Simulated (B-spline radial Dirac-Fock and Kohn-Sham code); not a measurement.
Energy-loss ionisation edge N4 (4d3/2) of Lv

System: atomic livermorium, configuration 1s2 2s2 2p6 3s2 3p6 3d10 4s2 4p6 4d10 4f14 5s2 5p6 5d10 5f14 6s2 6p6 6d10 7s2 7p4 (predicted ground configuration). These are calculated numbers from a radial atomic solver; the model is the first Born approximation with generalised oscillator strengths from a Dirac-Hartree-Slater potential (longitudinal and transverse terms; continuum final states only, so no white lines or fine structure). The edge is taken at 1899.3 eV (orbital energy of the model).

Edge shape dσ/dE in barn per eV:

```csv
E − edge (eV),"80 kV, 5 mrad","100 kV, 100 mrad","120 kV, 100 mrad"
1,0.0132,0.506,0.471
3,0.0183,0.642,0.597
6,0.0411,1.05,0.978
10,0.102,2.07,1.92
15,0.113,2.26,2.09
20,0.103,2.10,1.95
30,0.0957,2.09,1.94
40,0.0960,2.68,2.48
50,0.106,4.76,4.39
65,0.103,4.90,4.53
80,0.0943,3.94,3.64
100,0.0882,3.40,3.14
125,0.0826,3.08,2.86
150,0.0784,2.91,2.70
200,0.0712,2.66,2.48
250,0.0648,2.48,2.31
300,0.0591,2.32,2.17
```

For the first setting the maximum lies 15 eV above the edge. The intensity 300 eV above the edge is 52 % of the maximum.
